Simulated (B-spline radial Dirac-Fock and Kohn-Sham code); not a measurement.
# Form factor and incoherent scattering function of Po³²⁺

System: the Po³²⁺ ion, [Kr] 4d10 4f6.

Method: relativistic Hartree-Fock (Dirac-Fock) wave functions, averaged over the configuration. Computed with a radial atomic solver. f₀ is the Fourier transform of the spherical electron density, S the Waller-Hartree incoherent function, and s = sin θ/λ. The electron scattering factor follows from the Mott-Bethe formula f_e = 0.023934 Å⁻¹·(Z − f₀)/s².

| s (Å⁻¹) | f₀ | S | f_e (Å) |
| --- | --- | --- | --- |
| 0 | 52.000 | 0.000 | – |
| 0.05 | 51.919 | 0.061 | 307.134 |
| 0.1 | 51.676 | 0.242 | 77.365 |
| 0.15 | 51.275 | 0.540 | 34.811 |
| 0.2 | 50.722 | 0.949 | 19.912 |
| 0.25 | 50.024 | 1.461 | 13.011 |
| 0.3 | 49.191 | 2.065 | 9.257 |
| 0.35 | 48.234 | 2.752 | 6.988 |
| 0.4 | 47.165 | 3.508 | 5.510 |
| 0.45 | 45.999 | 4.323 | 4.491 |
| 0.5 | 44.750 | 5.184 | 3.758 |
| 0.6 | 42.062 | 6.999 | 2.788 |
| 0.7 | 39.219 | 8.871 | 2.187 |
| 0.8 | 36.334 | 10.735 | 1.783 |
| 0.9 | 33.506 | 12.549 | 1.492 |
| 1 | 30.815 | 14.288 | 1.273 |
| 1.1 | 28.319 | 15.943 | 1.101 |
| 1.2 | 26.058 | 17.513 | 0.963 |
| 1.4 | 22.291 | 20.423 | 0.754 |
| 1.6 | 19.479 | 23.068 | 0.603 |
| 1.8 | 17.435 | 25.478 | 0.492 |
| 2 | 15.924 | 27.661 | 0.407 |
| 2.5 | 13.237 | 32.153 | 0.271 |
| 3 | 10.976 | 35.469 | 0.194 |
| 3.5 | 8.943 | 37.975 | 0.147 |
| 4 | 7.330 | 39.958 | 0.115 |
| 5 | 5.444 | 42.939 | 0.075 |
| 6 | 4.563 | 45.065 | 0.053 |

f₀ starts at the number of electrons, 52, and has fallen to half at s ≈ 1.20 Å⁻¹. The sum of ⟨r²⟩ over the electrons is 4.420 bohr². For an ion f_e diverges as s goes to zero, because of the net charge.
